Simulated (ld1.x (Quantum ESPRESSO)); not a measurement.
Plane-wave convergence, TM potential for astatine (At)

```json
{
 "Element": "At",
 "Generator": "ld1.x (Quantum ESPRESSO) 7.5",
 "Type": "norm-conserving Troullier–Martins (Kleinman–Bylander form)",
 "Functional": "PBEsol",
 "Relativity": "fully relativistic",
 "Frozen core": "[Xe] 4f14 5d10",
 "Valence charge": "7",
 "Reference configuration": "6s1 6p6",
 "Partial waves": "6p (bound): rc 1.90 bohr; 6s (bound): rc 1.85 bohr",
 "Local potential": "the s channel",
 "Core correction": "a·sin(br)/r model core, default radius (core density twice the valence density)"
}
```

Open shells are filled in proportion to 2j + 1 (rel_dist='average').

The pseudo-atom Hamiltonian at the reference potential is diagonalised in spherical Bessel functions j_l(qr) that vanish at 20 bohr, with q² up to the cutoff. All-electron valence levels (Ry): 6p1/2 -0.7070, 6p3/2 -0.4763, 6s -1.4864.

Q: How do the lowest levels (Ry) of each channel move with the cutoff, and are there ghosts?

A:

| cutoff (Ry) | p1/2 #1 | p3/2 #1 | p3/2 #2 | s #1 | s #2 | d #1 | d #2 | f #1 | f #2 | Σ f·Δε (mRy) |
| --- | --- | --- | --- | --- | --- | --- | --- | --- | --- | --- |
| 8 | -0.6630 | -0.4560 | 0.0290 | -1.3906 | -0.0433 | 0.0069 | 0.0823 | 0.1140 | 0.2382 | 264.9 |
| 10 | -0.6758 | -0.4595 | 0.0288 | -1.4410 | -0.0477 | 0.0064 | 0.0822 | 0.1140 | 0.2382 | 175.1 |
| 15 | -0.7020 | -0.4611 | 0.0287 | -1.4668 | -0.0505 | 0.0049 | 0.0819 | 0.1140 | 0.2382 | 90.5 |
| 21 | -0.7051 | -0.4670 | 0.0285 | -1.4707 | -0.0507 | -0.0002 | 0.0809 | 0.1140 | 0.2382 | 56.7 |
| 25 | -0.7053 | -0.4722 | 0.0283 | -1.4755 | -0.0510 | -0.0015 | 0.0806 | 0.1140 | 0.2382 | 30.7 |
| 30 | -0.7060 | -0.4748 | 0.0283 | -1.4820 | -0.0515 | -0.0024 | 0.0805 | 0.1140 | 0.2382 | 12.3 |
| 40 | -0.7068 | -0.4753 | 0.0282 | -1.4857 | -0.0519 | -0.0025 | 0.0805 | 0.1140 | 0.2382 | 5.0 |
| 50 | -0.7069 | -0.4759 | 0.0282 | -1.4858 | -0.0519 | -0.0027 | 0.0804 | 0.1140 | 0.2382 | 2.5 |
| 55 | -0.7069 | -0.4761 | 0.0282 | -1.4860 | -0.0519 | -0.0027 | 0.0804 | 0.1140 | 0.2382 | 1.5 |
| 60 | -0.7070 | -0.4762 | 0.0282 | -1.4862 | -0.0519 | -0.0028 | 0.0804 | 0.1140 | 0.2382 | 0.9 |
| 80 | -0.7070 | -0.4762 | 0.0282 | -1.4864 | -0.0519 | -0.0028 | 0.0804 | 0.1140 | 0.2382 | 0.4 |
| 400 | -0.7070 | -0.4763 | 0.0282 | -1.4864 | -0.0519 | -0.0028 | 0.0804 | 0.1140 | 0.2382 | 0.0 |

Result: no extra level below or beside the all-electron valence levels (p1/2, p3/2, s, d, f tested); 10 mRy is reached at 35 Ry and 1 mRy at 60 Ry.

Cost: the calculation behind this took 4.5 s (wall time) on one thread (processor not recorded).
